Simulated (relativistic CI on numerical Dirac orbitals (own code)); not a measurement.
## Level scheme of Hs LXVII

Computed by Dirac-Coulomb-Breit CI, KLI orbitals optimised for each configuration, model QED, unscaled Slater integrals (own radial code, finite nucleus).

Configurations in the expansion (outside the closed core [Ar] 3d10): 4s2 4p6 4d6, 4s2 4p6 4d5 4f, 4s2 4p5 4d7, 4s2 4p5 4d6 4f, 4s 4p6 4d7, 4s 4p6 4d6 4f, 4s2 4p6 4d5 5s, 4s2 4p6 4d4 4f 5s, 4s2 4p6 4d5 5d, 4s2 4p6 4d5 6s, 4s 4p6 4d6 5s, 4p6 4d8, 4p5 4d9, 4p5 4d8 4f, 4s2 4p6 4d4 5s2, 4s2 4p6 4d3 4f 5s2, 4s2 4p5 4d4 4f 5s2, 4s 4p6 4d4 4f 5s2. Double excitations out of closed p, d and f shells are left out; levels of such configurations are missing from the list, as are those of other unlisted configurations, and high levels can miss mixing partners.

The lowest level is 4s2 4p6 4d6 3F_4, with 42 % of that term; Hund's rules for 4s2 4p6 4d6 give 5D with J = 4, of which the calculation keeps J, while another term leads.

| No. | Configuration | Term | J | E (cm⁻¹) | % | Lifetime (s) | jj configuration (%) |
| --- | --- | --- | --- | --- | --- | --- | --- |
| 1 | 4s2 4p6 4d6 | 3F | 4 | 0 | 42 |  | 4d5/2^2 (99) |
| 2 | 4s2 4p6 4d6 | 3P | 2 | 47560 | 35 | 3.53e+01 | 4d5/2^2 (99) |
| 3 | 4s2 4p6 4d6 | 3P | 0 | 170918 | 59 | 7.74e-02 | 4d5/2^2 (99) |
| 4 | 4s2 4p6 4d6 | 5D | 3 | 999738 | 52 | 4.13e-08 | 4d3/2^3 4d5/2^3 (99) |
| 5 | 4s2 4p6 4d6 | 5D | 4 | 1000273 | 46 | 4.78e-08 | 4d3/2^3 4d5/2^3 (99) |
| 6 | 4s2 4p6 4d6 | 5D | 1 | 1030905 | 39 | 3.53e-08 | 4d3/2^3 4d5/2^3 (99) |
| 7 | 4s2 4p6 4d6 | 3G | 5 | 1045940 | 62 | 2.19e-07 | 4d3/2^3 4d5/2^3 (99) |
| 8 | 4s2 4p6 4d6 | 3H | 6 | 1046108 | 62 | 2.04e-04 | 4d3/2^3 4d5/2^3 (99) |
| 9 | 4s2 4p6 4d6 | 3F | 2 | 1090676 | 46 | 7.74e-08 | 4d3/2^3 4d5/2^3 (99) |
| 10 | 4s2 4p6 4d6 | 3D | 3 | 1100242 | 34 | 1.38e-07 | 4d3/2^3 4d5/2^3 (99) |
| 11 | 4s2 4p6 4d6 | 3P | 0 | 1145122 | 52 | 6.15e-06 | 4d3/2^3 4d5/2^3 (98) |
| 12 | 4s2 4p6 4d6 | 3P | 1 | 1183592 | 76 | 9.70e-08 | 4d3/2^3 4d5/2^3 (99) |
| 13 | 4s2 4p6 4d6 | 1G | 4 | 1184012 | 50 | 2.96e-06 | 4d3/2^3 4d5/2^3 (99) |
| 14 | 4s2 4p6 4d6 | 3F | 3 | 1189891 | 59 | 2.04e-07 | 4d3/2^3 4d5/2^3 (99) |
| 15 | 4s2 4p6 4d6 | 1D | 2 | 1194168 | 31 | 5.75e-07 | 4d3/2^3 4d5/2^3 (98) |
| 16 | 4s2 4p6 4d6 | 5D | 2 | 2031159 | 66 | 2.10e-08 | 4d3/2^2 4d5/2^4 (99) |
| 17 | 4s2 4p6 4d6 | 5D | 0 | 2047003 | 67 | 1.87e-08 | 4d3/2^2 4d5/2^4 (99) |
| 18 | 4s2 4p6 4d6 | 3H | 4 | 2062114 | 41 | 2.76e-08 | 4d3/2^2 4d5/2^4 (99) |
| 19 | 4s2 4p6 4d6 | 5D | 3 | 2076065 | 38 | 2.84e-08 | 4d3/2^2 4d5/2^4 (99) |
| 20 | 4s2 4p6 4d6 | 3H | 5 | 2086998 | 62 | 4.52e-08 | 4d3/2^2 4d5/2^4 (99) |
| 21 | 4s2 4p6 4d6 | 1I | 6 | 2105262 | 62 | 8.11e-08 | 4d3/2^2 4d5/2^4 (99) |
| 22 | 4s2 4p6 4d6 | 3F | 3 | 2129261 | 44 | 4.07e-08 | 4d3/2^2 4d5/2^4 (99) |
| 23 | 4s2 4p6 4d6 | 3D | 1 | 2132588 | 51 | 3.32e-08 | 4d3/2^2 4d5/2^4 (99) |
| 24 | 4s2 4p6 4d6 | 1G | 4 | 2147963 | 47 | 5.85e-08 | 4d3/2^2 4d5/2^4 (99) |
| 25 | 4s2 4p6 4d6 | 3F | 2 | 2157350 | 35 | 5.12e-08 | 4d3/2^2 4d5/2^4 (99) |
| 26 | 4s2 4p6 4d6 | 3F | 2 | 2230436 | 61 | 3.25e-08 | 4d3/2^2 4d5/2^4 (99) |
| 27 | 4s2 4p6 4d6 | 3F | 4 | 2253210 | 62 | 5.46e-08 | 4d3/2^2 4d5/2^4 (99) |
| 28 | 4s2 4p6 4d6 | 1D | 2 | 2347135 | 70 | 6.56e-08 | 4d3/2^2 4d5/2^4 (99) |
| 29 | 4s2 4p6 4d6 | 1S | 0 | 2456770 | 76 | 5.20e-08 | 4d3/2^2 4d5/2^4 (99) |
| 30 | 4d5(2F) 4f | 3H° | 4 | 2844118 | 22 | 6.16e-11 | 4d5/2 4f5/2 (99) |

Energies count from the lowest computed level; ° marks odd parity; lifetimes are radiative, by E1, M1, E2, M2, E3 decay to levels of this space only. Percentages are summed over parent terms; the parents shown are those of the largest component, closed shells are left out there. Filled j subshells are mostly left out of the jj labels.

The mean weight of the leading LS term, summed over parents, in these 30 levels is 52 %, and that of the leading jj configuration (from the same eigenvectors) 99 %, so jj coupling describes them better and the LS labels are nominal.

At this charge energies of transitions that change n are usually good to better than 1 %, and those within a shell (Δn = 0) to a few per cent.

LS names give the leading component of a level, which can be under half, so a name can repeat, a term be missing and a line seem to break the LS rules.

Timing: the run behind this took 7.1 s of wall time on one thread of AMD EPYC 9R14 (Zen 4). The host was shared with other jobs, which can slow a run.
